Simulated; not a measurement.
Two members of one family (AlH3 adduct), computed with an electronic-structure code in the gas phase. The two geometries come from different levels. Binding counts from free atoms in the multiplicity of their measured ground term, without zero-point energy. The structures are stationary points that may keep the symmetry of their start.

First: Al(OMe2)H3 (singlet, charge 0, PBE0-D4/def2-SVP geometry).

```tsv
atom	x (Å)	y (Å)	z (Å)
Al1	-0.742	-1.446	0.880
O2	0.284	0.074	0.072
C3	-0.031	1.404	0.457
C4	0.767	-0.055	-1.256
H5	-0.359	1.368	1.504
H6	-0.838	1.809	-0.175
H7	0.868	2.035	0.370
H8	0.000	0.270	-1.979
H9	1.679	0.550	-1.377
H10	1.000	-1.115	-1.414
H11	0.234	-2.642	0.446
H12	-2.124	-1.307	0.069
H13	-0.739	-0.944	2.403
```

```tsv
level	HOMO (eV)	LUMO (eV)	gap (eV)	binding per atom (eV)
PBE-D4/def2-SVP	-6.03	-0.42	5.61	3.50
BLYP-D4/def2-TZVP	-6.02	-0.57	5.44	3.43
r2SCAN-D4/def2-TZVP	-6.42	-0.26	6.16	3.45
B3LYP-D4/def2-TZVP	-7.18	-0.07	7.11	3.45
ωB97X-V/def2-TZVP	-9.83	2.06	11.88	3.46
```

Second: Al(SMe2)H3 (singlet, charge 0, r2SCAN-D4/def2-SVP geometry).

```xyz
13

Al    0.7198   -0.1970    1.8990
S    -0.5728    0.7912    0.0418
C    -1.4544   -0.6769   -0.5561
C     0.7269    0.9369   -1.2140
H    -0.7627   -1.5290   -0.6298
H    -1.9202   -0.4582   -1.5270
H    -2.2347   -0.9001    0.1844
H     1.3167    0.0096   -1.2574
H     0.2747    1.1657   -2.1893
H     1.3738    1.7693   -0.9049
H    -0.4897   -0.5542    2.8868
H     1.6744    1.0447    2.2303
H     1.3482   -1.4019    1.0362
```

Task: What does the change do? Estimate second minus first.

Result: 
| level | Δ HOMO (eV) | Δ LUMO (eV) | Δ gap (eV) | Δ binding per atom (eV) |
| --- | --- | --- | --- | --- |
| PBE-D4/def2-SVP | -0.24 | -0.22 | 0.02 | -0.13 |
| BLYP-D4/def2-TZVP | -0.22 | -0.34 | -0.11 | -0.11 |
| r2SCAN-D4/def2-TZVP | -0.22 | -0.49 | -0.27 | -0.10 |
| B3LYP-D4/def2-TZVP | -0.21 | -0.21 | 0.00 | -0.11 |
| ωB97X-V/def2-TZVP | -0.21 | 0.05 | 0.26 | -0.10 |

Cost: 18 timed runs behind this (inputs of 13 atoms) took 1 to 28 s of wall time each (median 5 s), on 4 threads of Arm Neoverse N1 or Arm Neoverse V1. Of these: PBE-D4/def2-SVP single point (2 runs), 1 to 1.4 s each; BLYP-D4/def2-TZVP single point (2 runs), 1.9 to 2.4 s each; PBE0-D4/def2-TZVP single point (2 runs), 2.3 to 3.1 s each; wB97X-V/def2-TZVP single point (2 runs), 6.5 to 9.5 s each; r2SCAN-D4/def2-SVP relaxation, 22 s; PBE0-D4/def2-SVP relaxation, 28 s. The times give a sense of scale, and aren't a controlled comparison. The hosts were shared with other jobs. The program was a development build.
